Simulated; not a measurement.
Neutral lawrencium, configuration [Rn] 5f12 7s2 7p3 (not the ground configuration).

All-electron calculation, Dirac Kohn-Sham, PBE, spin-unpolarised, spherical densities, finite nucleus; open shells are shared between the two j in proportion to 2j + 1; Fermi nuclear charge, rms radius 5.95 fm (estimated from 0.836 A^(1/3) + 0.57 fm). Program: a radial shooting solver on a logarithmic mesh with Libxc functionals.

Energy parts (Ry):
part                        energy
total                  -75450.1058
kinetic                 99302.5849
electron-nucleus      -201071.6219
Hartree                 27505.3991
exchange-correlation    -1186.4679

Orbitals (lengths in bohr, moments of r in powers of bohr; <r^-3> diverges for s and p1/2):
1s1/2: occ. 2; eigenvalue (Ry) -11265.29; <1/r> 152.6; small-component weight 1.67e-01
2s1/2: occ. 2; eigenvalue (Ry) -2202.018; <1/r> 39.72; small-component weight 4.03e-02
2p1/2: occ. 2; eigenvalue (Ry) -2136.038; <1/r> 39.87; small-component weight 4.06e-02
2p3/2: occ. 4; eigenvalue (Ry) -1634.055; <1/r> 26.01; <r^-3> 53700; small-component weight 3.25e-02
3s1/2: occ. 2; eigenvalue (Ry) -576.2504; <1/r> 14.21; small-component weight 1.40e-02
3p1/2: occ. 2; eigenvalue (Ry) -545.0502; <1/r> 14.16; small-component weight 1.41e-02
3p3/2: occ. 4; eigenvalue (Ry) -426.0318; <1/r> 10.47; <r^-3> 14020; small-component weight 1.16e-02
3d3/2: occ. 4; eigenvalue (Ry) -377.0433; <1/r> 10.38; <r^-3> 2523; small-component weight 1.15e-02
3d5/2: occ. 6; eigenvalue (Ry) -354.7372; <1/r> 9.735; <r^-3> 1800; small-component weight 1.10e-02
4s1/2: occ. 2; eigenvalue (Ry) -157.1882; <1/r> 6.092; small-component weight 5.32e-03
4p1/2: occ. 2; eigenvalue (Ry) -142.4385; <1/r> 5.992; small-component weight 5.23e-03
4p3/2: occ. 4; eigenvalue (Ry) -109.6993; <1/r> 4.733; <r^-3> 3936; small-component weight 4.30e-03
4d3/2: occ. 4; eigenvalue (Ry) -86.50823; <1/r> 4.562; <r^-3> 681.3; small-component weight 4.08e-03
4d5/2: occ. 6; eigenvalue (Ry) -80.80346; <1/r> 4.334; <r^-3> 470.9; small-component weight 3.87e-03
4f5/2: occ. 6; eigenvalue (Ry) -50.25287; <1/r> 4.104; <r^-3> 123.9; small-component weight 3.53e-03
4f7/2: occ. 8; eigenvalue (Ry) -48.64012; <1/r> 4.018; <r^-3> 114.0; small-component weight 3.44e-03
5s1/2: occ. 2; eigenvalue (Ry) -37.96937; <1/r> 2.782; small-component weight 1.89e-03
5p1/2: occ. 2; eigenvalue (Ry) -31.73505; <1/r> 2.673; small-component weight 1.79e-03
5p3/2: occ. 4; eigenvalue (Ry) -23.01583; <1/r> 2.187; <r^-3> 1042; small-component weight 1.43e-03
5d3/2: occ. 4; eigenvalue (Ry) -13.88987; <1/r> 1.973; <r^-3> 157.0; small-component weight 1.20e-03
5d5/2: occ. 6; eigenvalue (Ry) -12.60457; <1/r> 1.880; <r^-3> 106.3; small-component weight 1.13e-03
6s1/2: occ. 2; eigenvalue (Ry) -6.42708; <1/r> 1.185; small-component weight 4.90e-04
6p1/2: occ. 2; eigenvalue (Ry) -4.44523; <1/r> 1.071; small-component weight 4.08e-04
6p3/2: occ. 4; eigenvalue (Ry) -2.91945; <1/r> 0.8671; <r^-3> 171.4; small-component weight 2.89e-04
5f5/2: occ. 5.14286; eigenvalue (Ry) -2.37207; <1/r> 1.424; <r^-3> 17.12; small-component weight 6.86e-04
5f7/2: occ. 6.85714; eigenvalue (Ry) -2.15901; <1/r> 1.385; <r^-3> 15.35; small-component weight 6.55e-04
7s1/2: occ. 2; eigenvalue (Ry) -0.77027; <1/r> 0.4395; small-component weight 7.74e-05
7p1/2: occ. 1; eigenvalue (Ry) -0.38566; <1/r> 0.3561; small-component weight 5.01e-05
7p3/2: occ. 2; eigenvalue (Ry) -0.23510; <1/r> 0.2893; <r^-3> 16.59; small-component weight 3.37e-05

The highest occupied level is 7p3/2 at -3.199 eV. The electron density at the nucleus is 1.574e+07 e/bohr^3.

Timing: the calculation behind this needed 0.27 s of wall time on one thread (processor not recorded).
